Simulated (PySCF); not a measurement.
Intended: C₂H₇FOSi (SMILES CCO[SiH2]F), singlet, at a GFN2-xTB geometry, HF/6-31G, IEF-PCM(water) (PySCF).

Input for PySCF:
```python
from pyscf import gto, scf, solvent

mol = gto.M(
    atom='''
Si    1.215572    0.334333    0.492302
F     1.826041    0.543280   -0.985750
O    -0.371800    0.123291    0.403209
C    -1.172881   -0.818007   -0.264199
C    -2.637663   -0.449798   -0.088880
H     1.956239   -0.818092    0.981900
H     1.298760    1.588477    1.202474
H    -0.978952   -1.814568    0.150468
H    -0.908364   -0.832254   -1.327765
H    -2.822959    0.538921   -0.500100
H    -3.265340   -1.173134   -0.601912
H    -2.894096   -0.439029    0.967266
''',
    basis='6-31g',
    charge=0,
    spin=0,
    verbose=4,
)

mf = scf.RHF(mol)
mf = mf.PCM()
mf.with_solvent.method = 'IEF-PCM'
mf.with_solvent.eps = 1.78
mf.kernel()
```

What the program printed (banner, timings and long lists left out):

```
PySCF version 2.14.0

[INPUT] verbose = 4
[INPUT] num. atoms = 12
[INPUT] num. electrons = 50
[INPUT] charge = 0
[INPUT] spin (= nelec alpha-beta = 2S) = 0
[INPUT] symmetry False subgroup None
[INPUT] Mole.unit = angstrom
[INPUT] Symbol           X                Y                Z      unit          X                Y                Z       unit  Magmom
[...]
nuclear repulsion = 246.47827774588
number of shells = 41
number of NR pGTOs = 162
number of NR cGTOs = 63
basis = 6-31g
ecp = {}

******** <class 'pyscf.solvent._attach_solvent.PCMRHF'> ********
method = PCMRHF
initial guess = minao
damping factor = 0
level_shift factor = 0
DIIS = <class 'pyscf.scf.diis.CDIIS'>
diis_start_cycle = 1
diis_space = 8
diis_damp = 0
SCF conv_tol = 1e-09
SCF conv_tol_grad = None
SCF max_cycles = 50
direct_scf = True
direct_scf_tol = 1e-13
******** <class 'pyscf.solvent.pcm.PCM'> (In testing) ********

WARN: PCM is an experimental feature. It is still in testing.
Features and APIs may be changed in the future.

lebedev_order = 29 (302 grids per sphere)
eps = 1.78
frozen = False
Set gradient conv threshold to 3.16228e-05
Initial guess from minao.
PCM E_diel = -0.000184901513203431
Solvent Energy = -0.000184901513203431
init E= -543.576255135076
[...]
PCM E_diel = -0.00442388164114177
Solvent Energy = -0.00442388164114177
cycle= 1 E= -542.871948443746  delta_E= 0.704  |g|= 0.633  |ddm|= 2.85
[...]
PCM E_diel = -0.00274471575286911
Solvent Energy = -0.00274471575286911
cycle= 2 E= -542.942069313201  delta_E= -0.0701  |g|= 0.366  |ddm|= 0.799
[...]
PCM E_diel = -0.00322422423794228
Solvent Energy = -0.00322422423794228
cycle= 3 E= -542.964934003717  delta_E= -0.0229  |g|= 0.0418  |ddm|= 0.259
[...]
PCM E_diel = -0.00316861743289017
Solvent Energy = -0.00316861743289017
cycle= 4 E= -542.965549354077  delta_E= -0.000615  |g|= 0.00964  |ddm|= 0.0709
[...]
PCM E_diel = -0.00317062204522154
Solvent Energy = -0.00317062204522154
cycle= 5 E= -542.965577984984  delta_E= -2.86e-05  |g|= 0.00326  |ddm|= 0.0141
[...]
PCM E_diel = -0.00316875060144604
Solvent Energy = -0.00316875060144604
cycle= 6 E= -542.965581155456  delta_E= -3.17e-06  |g|= 0.000873  |ddm|= 0.00463
[...]
PCM E_diel = -0.00316719751521779
Solvent Energy = -0.00316719751521779
cycle= 7 E= -542.965581480729  delta_E= -3.25e-07  |g|= 0.000288  |ddm|= 0.00157
[...]
PCM E_diel = -0.0031666484136068
Solvent Energy = -0.0031666484136068
cycle= 8 E= -542.965581520122  delta_E= -3.94e-08  |g|= 5.15e-05  |ddm|= 0.000559
[...]
PCM E_diel = -0.00316641233359836
Solvent Energy = -0.00316641233359836
cycle= 9 E= -542.965581521932  delta_E= -1.81e-09  |g|= 7.53e-06  |ddm|= 0.000135
[...]
PCM E_diel = -0.00316638988261415
Solvent Energy = -0.00316638988261415
cycle= 10 E= -542.965581521969  delta_E= -3.74e-11  |g|= 2.07e-06  |ddm|= 1.86e-05
[...]
PCM E_diel = -0.00316638646782614
Solvent Energy = -0.00316638646782614
Extra cycle  E= -542.965581521967  delta_E= 2.5e-12  |g|= 8.43e-07  |ddm|= 3.74e-06
converged SCF energy = -542.965581521967
```

Question: Find the mistake and give the fix.

Answer: The optical dielectric constant of water was typed for the static one. The run ends without an error, but with the wrong result: -542.96558 Eh against -542.97186 Eh for the correct input (3.94 kcal/mol). Mend: 78.3553.
```diff
 mf.with_solvent.method = 'IEF-PCM'
-mf.with_solvent.eps = 1.78
+mf.with_solvent.eps = 78.3553
 mf.kernel()
```
